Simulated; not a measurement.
Z-matrix (Å, degrees):
```
C
C 1 1.491
H 1 1.092 2 109.6
H 1 1.087 2 109.8 3 -121.5
H 1 1.092 2 109.4 3 117.3
O 2 1.194 1 126.7 3 123.0
O 2 1.365 1 111.5 3 -57.1
Si 7 1.645 2 122.8 1 -178.6
Cl 8 2.015 7 105.3 2 -177.2
F 8 1.572 7 110.6 2 -60.4
Cl 8 2.011 7 112.3 2 62.5
```

The species carries charge 0 and has multiplicity 1.

Task: List the PBE/def2-TZVPP orbital energies in eV (the Gaussian-basis code of the program). (Best estimate.)

Result: the program gave: Occupied: -2739.56, -2739.55, -1782.92, -660.57, -511.82, -510.52, -272.98, -269.64, -250.15, -250.14, -190.84, -190.83, -190.67, -190.67, -190.67, -190.66, -140.32, -97.09, -97.08, -97.06, -30.42, -28.12, -25.90, -21.55, -20.95, -19.28, -15.91, -13.50, -12.64, -12.37, -12.03, -11.63, -11.44, -10.96, -10.44, -10.22, -9.94, -9.42, -9.00, -8.86, -8.50, -8.33, -8.15, -6.96. Lowest empty: -1.69, -0.62, 0.28, 0.43, 1.03, 1.15, 2.05, 2.14.
